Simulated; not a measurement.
Reaction (substitution at a C–Cl bond): `C/C(Cl)=C\[SiH3]` + NH₃ → `C/C(N)=C\[SiH3]` + HCl

Isolated molecules relaxed with PBE0-D4/def2-TZVP; ΔE leaves out vibrations. CCSD(T)/CBS adds triple-zeta CCSD(T) − MP2 to the extrapolated MP2 energy (def2 sets, frozen cores). This one scheme is used for every species. Double bonds are as drawn, so ΔE can hold a change between cis and trans. DFT in def2-TZVPP. One conformer a species, not always the lowest.

```json
{"species": "`C/C(Cl)=C\\[SiH3]`", "LC-ωPBE energy (Eh)": "-867.97222"}
{"species": "NH₃", "LC-ωPBE energy (Eh)": "-56.55397"}
{"species": "`C/C(N)=C\\[SiH3]`", "LC-ωPBE energy (Eh)": "-463.83884"}
{"species": "HCl", "LC-ωPBE energy (Eh)": "-460.69673"}
```

Q: Work out ΔE.

A: ΔE = (-463.83884) + (-460.69673) − (-867.97222) − (-56.55397) = -0.00938 Eh = -24.6 kJ/mol. CCSD(T)/CBS gives -12.9 kJ/mol.

Largest T1 diagnostic among the species: 0.012.

From PBE to PBE0 (25 % exact exchange), in def2-TZVPP and without D4, ΔE moves by −3.5 kJ/mol. At CCSD(T), def2-SVP lies −17.6 kJ/mol from the extrapolated value and def2-TZVPP −2.8 kJ/mol. In def2-TZVPP, CCSD(T) changes the Hartree–Fock value by +9.1 kJ/mol (the triples alone add +2.2 kJ/mol) and MP2 changes it by +11.5 kJ/mol.

Wall times of runs on species here (2 to 14 atoms): PBE0-D4/def2-TZVPP single point (4 runs), 0.2 to 4.7 s each; PBE0-D4/def2-TZVP vibrational analysis (4 runs), 1.5 s to 4.8 min each. They ran on 2 to 4 threads of AMD EPYC 7R13 or Arm Neoverse V2 (where recorded). Some hosts were shared, so the times are rough. The program was a development build.
